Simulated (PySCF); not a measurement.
C2H8AlFO, singlet, at a GFN2-xTB geometry (such geometries of metal compounds can be far from the true shape), with bond 4-1 at 1.8 times its length; CASSCF(6,5)/STO-3G in PySCF.

PySCF was given this input:
```python
from pyscf import gto, scf, mcscf
import numpy

mol = gto.Mole()
mol.atom = '''
    Al    0.34895614   -1.19972222    0.00705822
    H     1.50342642   -1.25158736    1.04220817
    H     0.68880529   -1.50334634   -1.47595964
    F    -2.39792452   -1.88594297    0.96427372
    C     1.28037710    1.37475300   -0.55164260
    O     0.13389900    0.68402688   -0.11170299
    C    -0.97366785    1.51672575    0.16334141
    H     1.62567208    2.07899694    0.21019453
    H     2.04332255    0.61661254   -0.72265695
    H     1.07775881    1.90966413   -1.48352236
    H    -1.27972620    2.06016570   -0.73523238
    H    -0.73221695    2.22937365    0.95723560
    H    -1.78112134    0.86402579    0.48980565
'''
mol.basis = 'sto-3g'
mol.verbose = 4
mol.build()

mf = scf.RHF(mol)
mf.kernel()
mc = mcscf.CASSCF(mf, 5, 6)
mc.fix_spin_(ss=0.0)
mc.kernel()
occ = numpy.linalg.eigvalsh(mc.fcisolver.make_rdm1(mc.ci, mc.ncas, mc.nelecas))[::-1]
ss = mc.fcisolver.spin_square(mc.ci, mc.ncas, mc.nelecas)[0]
print('natural occupations', occ.round(4), ' <S^2>', round(ss, 4))
```

**Question.** What does PySCF print? Leave out banner, timings and long lists.

**Answer.** 
```
PySCF version 2.14.0

[INPUT] verbose = 4
[INPUT] num. atoms = 13
[INPUT] num. electrons = 50
[INPUT] charge = 0
[INPUT] spin (= nelec alpha-beta = 2S) = 0
[INPUT] symmetry False subgroup None
[INPUT] Mole.unit = angstrom
[INPUT] Symbol           X                Y                Z      unit          X                Y                Z       unit  Magmom
[...]
nuclear repulsion = 224.280998833052
number of shells = 25
number of NR pGTOs = 111
number of NR cGTOs = 37
basis = sto-3g
ecp = {}

******** <class 'pyscf.scf.hf.RHF'> ********
method = RHF
initial guess = minao
damping factor = 0
level_shift factor = 0
DIIS = <class 'pyscf.scf.diis.CDIIS'>
diis_start_cycle = 1
diis_space = 8
diis_damp = 0
SCF conv_tol = 1e-09
SCF conv_tol_grad = None
SCF max_cycles = 50
direct_scf = True
direct_scf_tol = 1e-13
Set gradient conv threshold to 3.16228e-05
Initial guess from minao.
init E= -490.058454935732
[...]
cycle= 1 E= -489.947227197232  delta_E= 0.111  |g|= 0.381  |ddm|= 3.82
[...]
cycle= 2 E= -489.98140126526  delta_E= -0.0342  |g|= 0.418  |ddm|=  2.4
[...]
cycle= 3 E= -490.09305985991  delta_E= -0.112  |g|= 0.0981  |ddm|= 1.34
[...]
cycle= 4 E= -490.100777794306  delta_E= -0.00772  |g|= 0.0227  |ddm|= 0.304
[...]
cycle= 5 E= -490.101086912111  delta_E= -0.000309  |g|= 0.00298  |ddm|= 0.053
[...]
cycle= 6 E= -490.101091764262  delta_E= -4.85e-06  |g|= 0.000743  |ddm|= 0.00649
[...]
cycle= 7 E= -490.101092230201  delta_E= -4.66e-07  |g|= 0.000226  |ddm|= 0.00209
[...]
cycle= 8 E= -490.10109231602  delta_E= -8.58e-08  |g|= 0.000155  |ddm|= 0.000803
[...]
cycle= 9 E= -490.101092406502  delta_E= -9.05e-08  |g|= 0.000106  |ddm|= 0.00117
[...]
cycle= 10 E= -490.101092483028  delta_E= -7.65e-08  |g|= 2.73e-05  |ddm|= 0.00197
[...]
cycle= 11 E= -490.101092487378  delta_E= -4.35e-09  |g|= 4.19e-06  |ddm|= 0.000554
[...]
cycle= 12 E= -490.101092487399  delta_E= -2.11e-11  |g|= 6.29e-07  |ddm|= 3.19e-05
[...]
Extra cycle  E= -490.1010924874  delta_E= -9.09e-13  |g|= 2.13e-07  |ddm|= 1.06e-06
converged SCF energy = -490.1010924874

******** <class 'pyscf.mcscf.mc1step.CASSCF'> ********
CAS (3e+3e, 5o), ncore = 22, nvir = 10
max_cycle_macro = 50
max_cycle_micro = 4
conv_tol = 1e-07
conv_tol_grad = None
orbital rotation max_stepsize = 0.02
orbital rotation threshold for CI restart = 0.01
augmented hessian ah_max_cycle = 30
augmented hessian ah_conv_tol = 1e-12
augmented hessian ah_linear dependence = 1e-14
augmented hessian ah_level shift = 1e-08
[...]
CASCI E = -490.227496170595  S^2 = 0.0000000
[...]
macro iter  40 (  7 JK    2 micro), CASSCF E = -490.253263443456  dE = -9.08989565e-05  S^2 = 0.0000000
               |grad[o]|=0.00109  |grad[c]|=0.00279  |ddm|=0.000806  |maxRot[o]|=0.0699
macro iter  41 (  7 JK    2 micro), CASSCF E = -490.253363826764  dE = -1.00383308e-04  S^2 = 0.0000000
               |grad[o]|=0.00124  |grad[c]|=0.00113  |ddm|=0.000698  |maxRot[o]|=0.0699
macro iter  42 (  7 JK    2 micro), CASSCF E = -490.253466403645  dE = -1.02576881e-04  S^2 = 0.0000000
               |grad[o]|=0.00134  |grad[c]|=0.0012  |ddm|=0.000568  |maxRot[o]|=0.0699
macro iter  43 (  7 JK    2 micro), CASSCF E = -490.253563033123  dE = -9.66294778e-05  S^2 = 0.0000000
               |grad[o]|=0.00135  |grad[c]|=0.00238  |ddm|=0.000483  |maxRot[o]|=0.0699
macro iter  44 (  7 JK    2 micro), CASSCF E = -490.253646254896  dE = -8.32217731e-05  S^2 = 0.0000000
               |grad[o]|=0.00129  |grad[c]|=0.00316  |ddm|=0.000435  |maxRot[o]|=0.0699
macro iter  45 (  7 JK    2 micro), CASSCF E = -490.253708104111  dE = -6.18492144e-05  S^2 = 0.0000000
               |grad[o]|=0.00109  |grad[c]|=0.00349  |ddm|=0.000393  |maxRot[o]|=0.0699
macro iter  46 (  7 JK    2 micro), CASSCF E = -490.253740483475  dE = -3.23793640e-05  S^2 = 0.0000000
               |grad[o]|=0.000777  |grad[c]|=0.00335  |ddm|=0.000351  |maxRot[o]|=0.0699
macro iter  47 ( 10 JK    3 micro), CASSCF E = -490.253728543475  dE =  1.19399998e-05  S^2 = 0.0000000
               |grad[o]|=0.000286  |grad[c]|=0.00505  |ddm|=0.000251  |maxRot[o]|=0.0504
macro iter  48 ( 21 JK    4 micro), CASSCF E = -490.253736483741  dE = -7.94026613e-06  S^2 = 0.0000000
               |grad[o]|=0.000307  |grad[c]|=0.0021  |ddm|=0.000273  |maxRot[o]|=0.0559
macro iter  49 (  7 JK    2 micro), CASSCF E = -490.253743707329  dE = -7.22358755e-06  S^2 = 0.0000000
               |grad[o]|=0.000288  |grad[c]|=0.00126  |ddm|=0.000461  |maxRot[o]|=0.0351
macro iter  50 (  5 JK    1 micro), CASSCF E = -490.253743807508  dE = -1.00178909e-07  S^2 = 0.0000000
               |grad[o]|=8.83e-05  |grad[c]|=0.000136  |ddm|=6.72e-05  |maxRot[o]|=0.00549
1-step CASSCF not converged,  50 macro (595 JK 139 micro) steps
CASSCF canonicalization
Density matrix diagonal elements [1.97930732 1.99935308 1.33836254 0.661276   0.02170106]
CASSCF energy = -490.253743807508
CASCI E = -490.253743807508  E(CI) = -9.24851444288140  S^2 = 0.0000000
natural occupations [1.9994 1.9796 1.3675 0.6326 0.0209]  <S^2> 0.0
```

The run did not converge; its last values are not results.
